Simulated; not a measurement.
Values are calculated unless marked as measured or tabulated.
The krypton ion Kr3+, 33 electrons, occupied as [Ar] 3d10 4s2 4p3.

Level of theory: scalar-relativistic Kohn-Sham, RPBE, spin-polarised, spherical densities, finite nucleus; open shells are filled with parallel spins first; Fermi nuclear charge, rms radius 4.1884 fm (a radial shooting solver on a logarithmic mesh with Libxc functionals).

Energy parts (eV):
total: -75859.436
kinetic: 77598.272
electron-nucleus: -181661.000
Hartree: 30804.925
exchange-correlation: -2601.633

Orbitals (lengths in bohr, moments of r in powers of bohr; r(max) is where P^2 peaks; r(90%) holds 90 % of the orbital's charge):
orbital  occ.  eigenvalue (eV)   <1/r>   r(max)  r(90%)       <r^4>
1s up       1        -14200.82   36.77  0.02707  0.0742  0.00001385
1s down     1        -14200.54   36.77  0.02707  0.0742  0.00001385
2s up       1        -1905.311   8.166   0.1542   0.284    0.002722
2s down     1        -1905.165   8.166   0.1542   0.284    0.002721
2p up       3        -1689.111   7.984   0.1234   0.261    0.001969
2p down     3        -1688.843   7.984   0.1234   0.261    0.001969
3s up       1        -304.4270   2.702   0.4668   0.788      0.1648
3s down     1        -304.1002   2.702   0.4669   0.787      0.1640
3p up       3        -235.5572   2.548   0.4630   0.823      0.1960
3p down     3        -235.1802   2.549   0.4632   0.822      0.1942
3d up       5        -121.6756   2.274   0.4111   0.908      0.3030
3d down     5        -121.1902   2.280   0.4111   0.901      0.2917
4s up       1         -60.4983  0.9073    1.307    2.13       8.813
4s down     1         -56.6045  0.9132    1.292    2.15       9.080
4p up       3         -44.7122  0.7931    1.453    2.43       14.96
4p down     0         -40.8499  0.7863    1.446    2.50       16.43
4d up       0         -23.2598  0.5655    1.919    3.47       59.69
5s up       0         -20.8553  0.3925    3.183    4.72       216.5
4d down     0         -20.3921  0.5288    2.050    3.69       76.86

The highest occupied level is 4p up at -44.712 eV. The electron density at the nucleus is 5.019e+04 e/bohr^3 (large components only). The density falls to 0.001 e/bohr^3 at r = 3.25 bohr. For comparison, the ionisation energy in NIST's Atomic Spectra Database is 50.9 eV (measured). In exact Kohn-Sham theory the highest level is minus the ionisation energy, but local and semilocal functionals leave it too shallow, through self-interaction and a potential that decays too fast; potentials with the right tail come closer.

Cost: the calculation behind this took 0.2 s on one thread (processor not recorded).
